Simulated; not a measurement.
Fr2.25+, 84.75 electrons, occupied as [Xe] 4f14 5d10 6p6 6s(up 0.75, down 0) (fractional occupations, a model configuration). Calculated with a radial shooting solver on a logarithmic mesh with Libxc functionals: scalar-relativistic Kohn-Sham, PBE, spin-polarised, spherical densities, finite nucleus; Fermi nuclear charge, rms radius 5.6951 fm.

Radial electron density D(r) = 4 pi r^2 rho(r):

r (bohr)   D(r) (e/bohr)   spin D(r)
0.0005792          7.622    0.000915
0.0006743          9.498     0.00114
0.0007787          11.67     0.00139
0.0009065          14.44     0.00171
0.001047           17.62     0.00208
0.001219           21.63     0.00254
0.001408           26.15     0.00304
0.001639           31.76     0.00366
0.001908           38.32     0.00437
0.002203           45.44     0.00511
0.002565           53.91     0.00595
0.002962           62.78     0.00678
0.003448           72.87     0.00765
0.003982           82.84     0.00840
0.004636           93.39     0.00902
0.005397           103.4     0.00938
0.006233           111.7     0.00934
0.007256           118.5     0.00881
0.00838            122.4     0.00778
0.009756           123.6     0.00615
0.01127            121.8     0.00423
0.01312            117.7     0.00218
0.01527            112.8    0.000671
0.01763            109.5    0.000424
0.02053            109.9     0.00210
0.02371            115.7     0.00583
0.0276             127.7      0.0116
0.03188            142.8      0.0173
0.03711            158.1      0.0212
0.0432             167.3      0.0201
0.04989            166.3      0.0136
0.05808            155.5     0.00351
0.06708            141.7    -0.00312
0.07809            132.7    0.000293
0.09019            135.5      0.0151
0.105              148.2      0.0344
0.1222             159.1      0.0407
0.1412             155.2      0.0264
0.1643             133.7     0.00340
0.1898             108.4     0.00181
0.2209             94.17      0.0350
0.2552             98.23      0.0719
0.297              109.3      0.0682
0.3458             108.9      0.0193
0.3994             91.82    -0.00420
0.4649             65.60      0.0555
0.5369             45.94       0.153
0.6251             36.04       0.182
0.7219             32.79      0.0907
0.8404             29.07     -0.0197
0.9783             22.67      0.0285
1.13               15.95       0.254
1.315              10.63       0.537
1.519              7.779       0.676
1.768              6.120       0.613
2.042              4.803       0.422
2.378              3.285       0.209
2.768              1.858      0.0709
3.197             0.8829      0.0143
3.721             0.3184    -0.00144
4.298            0.09422    -0.00210
5.003            0.01906   -0.000754
5.778           0.002983   -0.000164
6.727          0.0002804  -0.0000200

D(r) has 4 maxima, at r = 0.00952, 0.0457, 0.127, 0.319 bohr, and minima at 0.0188, 0.0813, 0.228 bohr, inside which lie 1.85, 10.93, 30.09 electrons.

The run behind this took 0.33 s (wall time) on one thread (processor not recorded).
